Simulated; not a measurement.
The same path of F3HSi + H2S (8 atoms, charge 0, multiplicity 1) was run twice with different band settings. Lost on the way: Si1–H2, S6–H8. Made: Si1–S6, H2–H8.

These are results of RKS r2SCAN-D4/def2-SVP, not measurements.

Relaxed end points:

```xyz
8
Properties=species:S:1:pos:R:3
Si 0.351 0.061 -0.031
H 0.594 0.691 1.265
F 1.725 -0.011 -0.857
F -0.686 0.878 -0.944
F -0.179 -1.449 0.099
S -2.699 0.050 1.594
H -3.005 0.182 0.284
H -2.474 -1.274 1.452
```

```xyz
8
Properties=species:S:1:pos:R:3
Si -0.616 -0.296 -0.400
H 0.248 0.639 2.460
F 0.733 -0.808 0.291
F -0.415 1.266 -0.689
F -0.778 -1.022 -1.820
S -2.293 -0.725 0.793
H -2.989 -1.121 -0.297
H -0.265 1.195 2.522
```

Common settings: movable images 9; climbing image yes; optimiser quadratic models (default); start path through a guess of the saddle point; force threshold 0.05 eV/Å; end points relaxed.

| run | spring | iteration limit |
| --- | --- | --- |
| 1 | 5.0 eV/Å² | 52 |
| 2 | 0.1 eV/Å² | 60 |

**Question.** What does each run give, and how far can it be trusted?

**Answer.** Run 1: converged after 15 iterations, highest image 1.933 eV above the first end. Neighbouring images differ by up to 1.5 eV, so the band resolves the path poorly. A vibrational analysis at the climbing image gives one clearly imaginary mode, 994i cm⁻¹: a first-order saddle point.
Run 2: converged after 19 iterations, highest image 1.932 eV above the first end. A structure lower than the last end lies on the path between it and the top, so the climb from that side starts below the end, which may itself be a saddle point or a shallow side well. Neighbouring images differ by up to 1.5 eV, so the band resolves the path poorly. Another band between the same ends (9 images) ends at a top of the same energy, where a vibrational analysis finds 1 clearly imaginary mode.
The orbitals stay closed-shell, which can raise the energy where a bond breaks towards radicals; this wasn't checked here.

Wall time of the runs: r2SCAN-D4/def2-SVP relaxation (2 runs, 8 atoms), 31 to 53 s each; r2SCAN-D4/def2-SVP vibrational analysis, 74 s; r2SCAN-D4/def2-SVP path search (2 runs, 8 atoms), 5.9 to 7.2 min each. They ran on 2 threads of Intel Xeon Platinum 8259CL (Skylake/Cascade Lake). Launch command: `dft run input.yaml --threads 2 --pin off --max-ram 3072MiB --backend cpu --events-out ev --progress --plain --runs-dir out`. The times give a sense of scale, and aren't a controlled comparison. The hosts were shared, so the times are rough. The program was a development build.
